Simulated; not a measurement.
The numbers below are computed, except where a source is named.
Coulomb parameter of the 3d shell of the vanadium ion V2+ in the model configuration [Ar] 3d1.5 4s1.5, as a second difference U = [E(n + 0.25) + E(n - 0.25) - 2 E(n)] / (0.25)^2 with all orbitals relaxed. "Bare": the charge of the atom changes with n. "Screened": the 4s shell takes up the change at fixed total charge, which measures U(3d,3d) + U(4s,4s) - 2 U(3d,4s). Level of theory: scalar-relativistic Kohn-Sham, BLYP, spin-unpolarised, spherical densities, finite nucleus; Fermi nuclear charge, rms radius 3.6002 fm (a radial shooting solver on a logarithmic mesh with Libxc functionals). Estimate both.

Answer. U(bare) = 16.241 eV, U(screened by 4s) = 4.182 eV, against the Slater integral F0(3d,3d) = 21.334 eV with frozen orbitals.

Run times: 5 timed runs behind this took 0.07 to 0.08 s of wall time each (median 0.08 s), on one thread of Arm Neoverse V2. The hosts were shared with other jobs, which can slow a run.
